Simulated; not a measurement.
Species: the curium ion Cm4+. Configuration: [Hg] 5f6 6p5 6f1 (not the ground configuration).

Calculated with a radial shooting solver on a logarithmic mesh with Libxc functionals: scalar-relativistic Kohn-Sham, r2SCAN, spin-unpolarised, spherical densities, finite nucleus; meta-GGA in the generalised Kohn-Sham scheme; Fermi nuclear charge, rms radius 5.8153 fm.

Energy parts (eV):
part                       energy
total                  -848947.77
kinetic                1015973.62
electron-nucleus      -2160371.03
Hartree                 309277.62
exchange-correlation    -13827.97

Orbitals (lengths in bohr, moments of r in powers of bohr):
orbital	occ.	eigenvalue (eV)	<r^4>
1s	2	-128892.4	1.558e-07
2s	2	-24582.21	0.00002087
2p	6	-20121.81	0.00001987
3s	2	-6346.917	0.0007329
3p	6	-5117.191	0.0009045
3d	10	-4114.699	0.0007041
4s	2	-1705.095	0.01446
4p	6	-1302.764	0.02047
4d	10	-919.3401	0.02545
4f	14	-522.5708	0.02742
5s	2	-426.8630	0.2490
5p	6	-300.1649	0.4108
5d	10	-171.2098	0.7960
5f	6	-52.5819	4.061
6s	2	-102.2885	5.220
6p	5	-69.5611	10.86
6f	1	-17.7282	385.5

The highest occupied level is 6f at -17.728 eV. The electron density at the nucleus is 9.647e+06 e/bohr^3 (large components only). The density falls to 0.001 e/bohr^3 at r = 4.48 bohr.

Timing: the run behind this took 0.21 s (wall time) on one thread (processor not recorded).
